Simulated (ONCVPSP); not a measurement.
**Pu, ONCV: configuration errors across variants**

plutonium, optimised norm-conserving Vanderbilt (ONCV), made with ONCVPSP 4.0.1 (PBEsol, scalar-relativistic). Core [Xe] 4f14 5d10, reference 5f6 6s2 6p6 7s2. Waves: 6s+7s: rc 2.50 bohr, ncon 5, nbas 8, qcut 5.1 1/bohr, 2 projectors; 6p: rc 2.05 bohr, ncon 4, nbas 7, qcut 4.3 1/bohr, 2 projectors, debl 2.8 Ha; d scattering state at 0.42 Ha: rc 2.55 bohr, ncon 4, nbas 8, qcut 4.4 1/bohr, 2 projectors, debl 3.3 Ha; 5f: rc 1.40 bohr, ncon 4, nbas 8, qcut 11.3 1/bohr, 1 projector. Local part: polynomial inside 1.00 bohr (lpopt 5, dvloc0 -1 Ha). Core correction: Teter function fitted to the true core (icmod 2), fcfact 0.25.

In the d channel the program set the typed energies aside and used 0.050, 3.350 Ha.

All-electron excitation energies from the reference (eV): (1) 5f6 6s2 6p6 7s1 6.357; (2) 5f6 6s2 6p6 7s0 18.006; (3) 5f6 6s2 6p6 7s1.5 2.547.

2 further variants failed, have other tests or too few solved ones, and are left out.

A true bound ghost makes a file unfit for plane-wave use even where its test errors are small: the radial tests pick states by their node count and pass the ghost by.

Errors AE − PS in meV (a dash: test not solved or not reliable):

| change | (1) | (2) | (3) | bound ghosts | GHOST(+) flags above zero |
| --- | --- | --- | --- | --- | --- |
| base | -4.4 | -12 | -1.3 | s, p | d |
| f: rc 1.42 | -4.4 | -12 | -1.3 | s, p | d |
| s: nproj 4 | -4.3 | -12 | -1.3 | s, p | s, d |
| f: nproj 0; local potential the f channel | -4.4 | -12 | -1.3 | s, p | d |
| local potential polynomial inside 1.00 bohr (lpopt 5, dvloc0 -2 Ha) | -4.4 | -12 | -1.3 | s, p | d |
| core correction Teter function fitted to the true core (icmod 2), fcfact 1.2 | -4.3 | -11 | -1.3 | s, p | d |

Problem. Give the same row for: f: qcut 8.3.

Solution. -4.3, -12, -1.3; bound ghosts: s, p; GHOST(+) flags above zero: d, f.

Cost: 7 timed runs behind this took 8.2 to 9.7 s of wall time each (median 8.5 s), on one thread (processor not recorded).
